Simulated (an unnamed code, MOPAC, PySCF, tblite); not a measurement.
Interaction energy of CHF3 ··· H6Si2 (SMILES FC(F)F and [SiH3][SiH3]). Monomers: optimised at B3LYP-D3(BJ) (def2-TZVP), held rigid. Orientation: a higher rigid-body minimum at GFN2-xTB. The monomers approach along the line of their centres of mass (distance R); nothing else relaxes.

Geometry at R = 3.84 Å (first 5 atoms: monomer A):
```
13

F     -0.9127    -0.7869    -0.5376
C      0.0031     0.0520    -0.0345
F      1.1891    -0.5721    -0.0206
F     -0.3373     0.3466     1.2278
H      0.0577     0.9603    -0.6351
Si     2.6864    -0.3553     3.4338
Si     1.3029    -2.2198     3.1091
H      2.4741     0.6376     2.3525
H      4.1119    -0.7652     3.4277
H      2.3842     0.2892     4.7351
H     -0.1231    -1.8122     3.1306
H      1.5264    -3.2193     4.1819
H      1.5945    -2.8553     1.8010
```

- RKS-B3LYP/6-31G* = restricted B3LYP/6-31G*, spherical d, no counterpoise correction (PySCF 2.14.0)
- GFN2-xTB (tblite)
- AM1, restricted, heats of formation (MOPAC)
- CCSD(T)/aug-cc-pVDZ = CCSD(T) on RHF/aug-cc-pVDZ, frozen core, counterpoise-corrected run with the unnamed code

Interaction energies in kcal/mol; the last columns give the difference from CCSD(T):

```csv
R / Å,RKS-B3LYP/6-31G*,GFN2-xTB,AM1,CCSD(T)/aug-cc-pVDZ,RKS-B3LYP/6-31G* − CCSD(T)/aug-cc-pVDZ,GFN2-xTB − CCSD(T)/aug-cc-pVDZ,AM1 − CCSD(T)/aug-cc-pVDZ
3.16,4.34,2.74,21.57,6.37,-2.03,-3.63,15.20
3.47,-0.32,-0.62,10.81,1.40,-1.73,-2.02,9.40
3.58,-1.13,-1.11,7.63,0.52,-1.65,-1.63,7.11
3.84,-1.99,-1.53,2.85,-0.57,-1.43,-0.96,3.42
4.07,-2.02,-1.47,1.18,-0.87,-1.16,-0.60,2.05
4.27,-1.78,-1.31,0.66,-0.89,-0.89,-0.43,1.54
4.49,-1.41,-1.11,0.41,-0.80,-0.61,-0.32,1.20
4.90,-0.76,-0.78,0.17,-0.56,-0.19,-0.21,0.74
5.42,-0.27,-0.47,0.05,-0.33,0.07,-0.14,0.38
6.00,-0.07,-0.27,0.01,-0.18,0.11,-0.09,0.19
6.98,-0.01,-0.12,0.00,-0.07,0.06,-0.04,0.07
8.38,0.00,-0.05,0.00,-0.03,0.02,-0.02,0.03
```

RKS-B3LYP/6-31G* is furthest from CCSD(T)/aug-cc-pVDZ at 3.16 (-2.03 kcal/mol, below); its mean absolute difference over the points is 0.83 kcal/mol.

GFN2-xTB is furthest from CCSD(T)/aug-cc-pVDZ at 3.16 (-3.63 kcal/mol, below); its mean absolute difference over the points is 0.84 kcal/mol.

AM1 is furthest from CCSD(T)/aug-cc-pVDZ at 3.16 (15.20 kcal/mol, above); its mean absolute difference over the points is 3.45 kcal/mol.
